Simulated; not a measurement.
The multiplicity was assumed; other spin states weren't computed. def2 core potentials replace the inner electrons of Zr.

Cartesian coordinates (Å):
```xyz
17

Zr    -0.0287     0.0174     0.0007
Si    -2.6629     0.4382     1.0547
Si     0.7509     2.5570    -0.7492
Si     0.8483    -1.2946    -2.4712
Si    -1.6093    -1.3027    -1.8373
Si    -1.4351     2.4835     0.4088
Si     2.1613     0.6447    -1.7118
Si    -2.3704     0.9993    -1.3350
Si    -1.9128    -1.8883     0.6658
Si     0.3306    -2.2890     1.7786
Si    -0.2266     1.0012    -2.5717
Si     2.2765    -1.3813    -0.0511
Si     0.1208    -2.7580    -0.6292
Si     0.4251     1.9250     1.9449
Si     2.5111     1.3497     0.6208
Si     1.6800    -0.2886     2.2586
Si    -0.8588    -0.2135     2.6235
```
Charge 0, spin multiplicity 1.

Q: Estimate the LUMO, total energy, HOMO–LUMO gap, HOMO and dipole moment that PBE0-D3(BJ)/def2-SVPD // PBE-D3(BJ)/def2-SVP returns for this input.

A: 
The LUMO is -3.18 eV, the total energy comes out as -127237.72 eV and the HOMO–LUMO gap is 3.61 eV. The HOMO is -6.79 eV and the dipole moment is 0.017 e·Å.
